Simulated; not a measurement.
Harmonic frequencies (cm⁻¹) at PBE0-D4/def2-TZVP from the program: 66, 112, 181, 295, 339, 616, 651, 730, 757, 817, 860, 889, 937, 948, 975, 1084, 1234, 1404, 2218, 2223, 2262, 2638, 2736, 3580.

Each molecule was computed in one conformer, which needn't be the lowest.

Question: Which molecule is it?
A. `C#[C][Al]([NH2])[NH2]`
B. `[SiH3]NBS`
C. `B[SiH2][SbH][CH3]`
D. `C[B](C)[ZnH]`

Answer: B.

Wall-clock times of runs on species here: PBE0-D4/def2-TZVP vibrational analysis (4 runs), 2.2 to 3.5 min each. They ran on 2 to 4 threads of Arm Neoverse V1 (where recorded). Some shared hosts; development build.
